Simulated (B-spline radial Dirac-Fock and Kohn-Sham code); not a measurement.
## How the binding energies of Th⁵¹⁺ add up

System: thorium as Th⁵¹⁺, configuration 1s2 2s2 2p6 3s2 3p6 3d10 4s2 4p6 4d3; nuclear rms radius 5.7848 fm (A = 232).

Input file task.json (cfg lists n, l and occupation; rrms is the nuclear radius in fm):

```json
{"items": [{
  "Z": 90,
  "q": 51,
  "cfg": [[1, 0, 2], [2, 0, 2], [2, 1, 6], [3, 0, 2], [3, 1, 6], [3, 2, 10], [4, 0, 2], [4, 1, 6], [4, 2, 3]],
  "A": 232,
  "rrms": 5.7848,
  "do": ["binding"]
}]}
```

Launch: `python xray_run.py task.json out`

Calculated with a B-spline atomic structure program, using relaxed Dirac-Fock hole states (ΔSCF) with Breit and QED corrections and a finite nucleus. Electron correlation is not included. Energies are counted from the vacuum level.

All terms are in eV, carry their sign (relaxation lowers the binding energy) and add up to the binding energy; ⟨r⟩ is the mean radius of the orbital in the initial state.

```tsv
subshell	−ε (Koopmans)	relaxation	Breit	QED	binding energy	⟨r⟩ (bohr)
1s	113084.7	-66.95	-447.22	-236.85	112333.7	0.014
2s	23282.2	-27.33	-56.09	-38.67	23160.1	0.058
2p1/2	22505.7	-32.62	-91.26	-2.63	22379.2	0.047
2p3/2	19065.0	-27.36	-50.19	-4.92	18982.6	0.057
3s	7803.7	-7.00	-12.07	-9.34	7775.3	0.150
3p1/2	7459.3	-7.99	-19.54	-0.92	7430.8	0.141
3p3/2	6639.5	-6.47	-10.39	-1.37	6621.2	0.158
3d3/2	6102.5	-8.60	-8.89	0.64	6085.7	0.136
3d5/2	5934.7	-7.97	-6.08	0.22	5920.9	0.141
4s	3596.1	-1.05	-3.86	-3.00	3588.2	0.305
4p1/2	3433.6	-1.18	-6.09	-0.28	3426.0	0.300
4p3/2	3168.6	-0.95	-3.20	-0.45	3164.0	0.325
4d	2908.1	-1.04	-2.02	0.11	2905.1	0.319
```

For the deepest level, K (1s), the Breit terms make up -0.398 % of the binding energy, QED -0.211 % and orbital relaxation -0.060 %.

Spin-orbit splittings: 2p 3396.6 eV, 3p 809.6 eV, 3d 164.8 eV, 4p 262.1 eV.

Going to the tabulated ground configuration of the next ion removes an electron from N4,5 (4d), computed at 2905.1 eV. NIST lists 2935 ± 4 eV as the ionisation energy of this species (theoretical), +29.86 eV from the computed value. Where a p, d or f shell is open in either ion the computed value averages over both j values and all terms, while the table refers to the lowest levels; that difference holds spin-orbit splitting (largest in heavy or highly charged ions), term energies where several electrons share open shells, and correlation, and it can reach 10 % or more.
